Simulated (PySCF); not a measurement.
## Ionisation energy of Np⁶⁹⁺ by level of theory

Np⁶⁹⁺ [Ar] 3d6 [3d3/2^4 3d5/2^2, M_J = 4] → Np⁷⁰⁺ [Ar] 3d5 [3d3/2^4 3d5/2^1, M_J = 5/2], as a difference of total energies. Calculation: PySCF 2.14, in an even-tempered Gaussian basis (15 s from 25 bohr⁻², ratio 2.8; 13 p from 32 bohr⁻², ratio 2.8; 8 d from 32 bohr⁻², ratio 2.8; 3 f from 110 bohr⁻², ratio 3); the two-component X2C-1e Hamiltonian. Correlated levels: [Ne] frozen; the 72 highest virtual spinors dropped. "Screened" scales the spin-orbit matrix elements by Boettger's factors to mimic the two-electron term; Breit and QED terms are absent.

```tsv
method	ionisation energy (eV)
GHF (spin-free)	8375.9
GMP2 (spin-free)	8376.9
GHF (screened spin-orbit)	8315.7
GMP2 (screened spin-orbit)	8315.4
```

Breit and QED terms and the two-electron picture change are absent.

The spin-free rows relax to the high-spin LS determinant and lack the spin-orbit shift.

The labels give the starting determinants; with spin-orbit coupling the two ends relaxed to ⟨J²⟩ = 20.00, ⟨L²⟩ = 13.91, ⟨S²⟩ = 2.74 and ⟨J²⟩ = 8.75, ⟨L²⟩ = 7.27, ⟨S²⟩ = 2.65.

For comparison: 8310 ± 50 eV (theoretical estimate listed by NIST; NIST Atomic Spectra Database, ionization energies).
